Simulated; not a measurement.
The numbers below are computed, except where a source is named.
Effect of the nuclear size on the protactinium ion Pa+, [Rn] 5f2 7s2. Code: a radial shooting solver on a logarithmic mesh with Libxc functionals. Model: Dirac Kohn-Sham, exchange-only LDA, spin-unpolarised, spherical densities, finite nucleus; open shells fill j = l - 1/2 first; Fermi nuclear charge, rms radius 5.6995 fm. The rms radius is varied about that value; shifts are against it.

rms radius (fm)  total energy shift (eV)  density at nucleus (e/bohr^3)  1s1/2 shift (meV)  2s1/2 shift (meV)  6s1/2 shift (meV)  6p1/2 shift (meV)  7s1/2 shift (meV)  5f5/2 shift (meV)  7p1/2 (empty) shift (meV)
4.9529                             -79.3                      6.157e+06             -30800              -5130              -14.2               1.20              -1.40               2.91                      0.581
5.1352                             -60.4                      6.035e+06             -23500              -3910              -10.8              0.911              -1.07               2.21                      0.442
5.6995                                 0                      5.698e+06              0.000              0.000              0.000              0.000              0.000              0.000                      0.000
6.0358                              37.3                      5.521e+06              14500               2420               6.68             -0.561              0.658              -1.37                     -0.273
6.7767                               123                      5.178e+06              47800               7950               22.0              -1.84               2.17              -4.50                     -0.898

Slopes of the eigenvalues against <r^2> in GHz/fm^2, as finite differences over the two radii next to the reference (eigenvalue slopes, not the field-shift constants of lines): 1s1/2 913000, 2s1/2 152000, 6s1/2 421, 6p1/2 -35.4, 7s1/2 41.4, 5f5/2 -86.1, 7p1/2 (empty) -17.2.

Time and hardware: 5 timed runs behind this took 0.15 to 0.16 s of wall time each (median 0.15 s), on one thread (processor not recorded).
